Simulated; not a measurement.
Species: At68+. Configuration: [Ne] 3s2 3p5 (the NIST ground configuration).

All-electron calculation, scalar-relativistic Kohn-Sham, LB94 model potential, spin-polarised, spherical densities, finite nucleus; open shells are filled with parallel spins first (spin-orbit coupling, left out, can overturn this in heavy ions); Fermi nuclear charge, rms radius 5.5391 fm. Program: a radial shooting solver on a logarithmic mesh with Libxc functionals.

Energy parts (eV):
| part | energy |
|---|---|
| kinetic | 559657.00 |
| electron-nucleus | -1072592.51 |
| Hartree | 44709.95 |
(The LB94 potential has no energy functional, so no total or exchange-correlation energy is given.)

Orbitals (lengths in bohr, moments of r in powers of bohr):
\begin{tabular}{lrrr}
orbital & occ. & eigenvalue (eV) & <1/r> \\ \hline
1s up & 1 & -101895.6 & 107.3 \\
1s down & 1 & -101895.4 & 107.3 \\
2s up & 1 & -23039.00 & 25.46 \\
2s down & 1 & -23037.20 & 25.45 \\
2p up & 3 & -20464.62 & 22.08 \\
2p down & 3 & -20461.46 & 22.07 \\
3s up & 1 & -9119.857 & 10.08 \\
3s down & 1 & -9112.525 & 10.09 \\
3p up & 3 & -8374.850 & 9.124 \\
3p down & 2 & -8367.868 & 9.130 \\
\end{tabular}

The highest occupied level is 3p down at -8367.9 eV. Spin moment in Bohr magnetons: 1. For comparison, the ionisation energy in NIST's Atomic Spectra Database is 8180 eV (theoretical). In exact Kohn-Sham theory the highest level is minus the ionisation energy, but local and semilocal functionals leave it too shallow, through self-interaction and a potential that decays too fast; potentials with the right tail come closer. Summed over all electrons, <r^2> = 0.2301 bohr^2, which gives a Langevin (diamagnetic) susceptibility term of -0.182 x 10^-6 cm^3/mol. The electron density at the nucleus is 3.8e+06 e/bohr^3 (large components only).

Time and hardware: the calculation behind this took 0.11 s (wall time) on one thread (processor not recorded).
